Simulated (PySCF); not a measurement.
Isomers of C5H14AlN, from PBE0-D3(BJ)/def2-SVP geometry optimisation, gas phase (PySCF 2.14.0). One conformer each, no zero-point energy, no frequencies.

Question: Which isomer lies lowest at this level?
A. `[CH3:1][CH2:2][CH2:3][AlH:4][N:5]([CH3:6])[CH3:7]` with C1–C2–C3–Al4 -179°, C2–C3–Al4–N5 69°: A = 4242, B = 932.9, C = 816.4 MHz, dipole 0.87 D
B. `[CH3:1][N+:2]1([CH3:3])[CH2:4][CH2:5][CH2:6][AlH2-:7]1` with C1–N2–C4–C5 163°, N2–C4–C5–C6 -53°, C4–C5–C6–Al7 32°, C5–C6–Al7–N2 -7°: A = 2777, B = 1947, C = 1555 MHz, dipole 4.54 D
C. `[CH2:1]=[CH:2][CH2:3][N+:4]([CH3:5])([CH3:6])[AlH3-:7]` with C1–C2–C3–N4 -115°, C2–C3–N4–C5 63°: A = 3571, B = 1211, C = 1160 MHz, dipole 5.54 D
D. `[CH2:1]=[CH:2][AlH2-:3][N+:4]([CH3:5])([CH3:6])[CH3:7]` with C1–C2–Al3–N4 178°: A = 3625, B = 1183, C = 1108 MHz, dipole 5.30 D
E. `[CH3:1][N@@H+:2]([AlH3-:3])[CH:4]1[CH2:5][CH2:6][CH2:7]1` with C1–N2–C4–C5 169°, N2–C4–C5–C6 -143°, C4–C5–C6–C7 20°, C5–C6–C7–C4 -20°, N2–C4–C7–C6 142°: A = 3554, B = 1355, C = 1050 MHz, dipole 5.68 D

Answer: A. That is `CC[CH2][AlH][N](C)C`, 3.4 kcal/mol below the next.

```json
{"SMILES": "CC[CH2][AlH][N](C)C", "mapped SMILES": "[CH3:1][CH2:2][CH2:3][AlH:4][N:5]([CH3:6])[CH3:7]", "E (Eh)": "-495.48802", "relative (kcal/mol)": "0.0", "relative (kJ/mol)": "0.0", "dipole (D)": "0.87"}
{"SMILES": "C[N+]1(C)CC[CH2][AlH2-]1", "mapped SMILES": "[CH3:1][N+:2]1([CH3:3])[CH2:4][CH2:5][CH2:6][AlH2-:7]1", "E (Eh)": "-495.48268", "relative (kcal/mol)": "3.4", "relative (kJ/mol)": "14.0", "dipole (D)": "4.54"}
{"SMILES": "C[N@@H+]([AlH3-])C1CCC1", "mapped SMILES": "[CH3:1][N@@H+:2]([AlH3-:3])[CH:4]1[CH2:5][CH2:6][CH2:7]1", "E (Eh)": "-495.45106", "relative (kcal/mol)": "23.2", "relative (kJ/mol)": "97.1", "dipole (D)": "5.68"}
{"SMILES": "C=[CH][AlH2-][N+](C)(C)C", "mapped SMILES": "[CH2:1]=[CH:2][AlH2-:3][N+:4]([CH3:5])([CH3:6])[CH3:7]", "E (Eh)": "-495.44097", "relative (kcal/mol)": "29.5", "relative (kJ/mol)": "123.5", "dipole (D)": "5.30"}
{"SMILES": "C=CC[N+](C)(C)[AlH3-]", "mapped SMILES": "[CH2:1]=[CH:2][CH2:3][N+:4]([CH3:5])([CH3:6])[AlH3-:7]", "E (Eh)": "-495.43478", "relative (kcal/mol)": "33.4", "relative (kJ/mol)": "139.8", "dipole (D)": "5.54"}
```

Run times: 5 timed runs behind this (PBE0-D3(BJ)/def2-SVP geometry optimisation; inputs of 21 atoms) took 63 s to 3.8 min of wall time each (median 2.4 min), on one thread of various Arm Neoverse and Intel Xeon processors (where recorded). Some hosts were shared with other jobs, which can slow a run.
